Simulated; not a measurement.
All-electron atom: Pa I in [Rn] 5f(up 2, down 0) 6d(up 0.5, down 0.5) 7s2 (fractional occupations, a model configuration).

All-electron calculation, scalar-relativistic Kohn-Sham, r2SCAN, spin-polarised, spherical densities, finite nucleus; meta-GGA in the generalised Kohn-Sham scheme; Fermi nuclear charge, rms radius 5.6995 fm. Program: a radial shooting solver on a logarithmic mesh with Libxc functionals.

Energy parts (eV):
part                       energy
total                  -739981.47
kinetic                 865377.87
electron-nucleus      -1868807.60
Hartree                 276046.06
exchange-correlation    -12597.80

Orbitals (lengths in bohr, moments of r in powers of bohr; r(max) is where P^2 peaks):
orbital	occ.	eigenvalue (eV)	r(max)	<r>
1s up	1	-113017.4	0.008288	0.01388
1s down	1	-113017.4	0.008288	0.01388
2s up	1	-21079.88	0.04911	0.05826
2s down	1	-21079.89	0.04911	0.05826
2p up	3	-17585.32	0.04184	0.05413
2p down	3	-17585.32	0.04184	0.05413
3s up	1	-5316.487	0.1388	0.1502
3s down	1	-5316.273	0.1388	0.1502
3p up	3	-4339.935	0.1413	0.1542
3p down	3	-4339.714	0.1413	0.1542
3d up	5	-3473.945	0.1156	0.1403
3d down	5	-3473.780	0.1156	0.1403
4s up	1	-1353.079	0.3096	0.3258
4s down	1	-1352.969	0.3096	0.3259
4p up	3	-1032.712	0.3301	0.3502
4p down	3	-1032.635	0.3301	0.3502
4d up	5	-702.9288	0.3335	0.3640
4d down	5	-702.8381	0.3335	0.3641
4f up	7	-352.1934	0.2914	0.3624
4f down	7	-352.0088	0.2915	0.3623
5s up	1	-299.1355	0.6477	0.6845
5s down	1	-298.4915	0.6472	0.6836
5p up	3	-201.2245	0.7183	0.7694
5p down	3	-200.2828	0.7175	0.7681
5d up	5	-95.5385	0.8150	0.9080
5d down	5	-94.2535	0.8137	0.9061
5f up	2	-2.6584	1.111	1.590
5f down	0	-1.2681	1.110	1.656
6s up	1	-47.3462	1.388	1.515
6s down	1	-46.0408	1.391	1.524
6p up	3	-23.6262	1.651	1.858
6p down	3	-22.6424	1.657	1.875
6d up	0.5	-2.4931	2.429	3.252
6d down	0.5	-2.0029	2.483	3.422
7s up	1	-4.3367	3.576	4.135
7s down	1	-4.1559	3.675	4.259

The highest occupied level is 6d down at -2.003 eV. The spin density at the nucleus is 9.43 e/bohr^3 (1s 0.07, 2s -0.14, 3s -4.94, 4s 6.26, 5s -23.64, 6s 21.01, 7s 10.81). The electron density at the nucleus is 6.295e+06 e/bohr^3 (large components only). The density falls to 0.001 e/bohr^3 at r = 5.47 bohr. Summed over all electrons, <r^2> = 107.9 bohr^2, which gives a Langevin (diamagnetic) susceptibility term of -85.5 x 10^-6 cm^3/mol. Spin moment in Bohr magnetons: 2.

Timing: the calculation behind this took 0.28 s of wall time on one thread (processor not recorded).
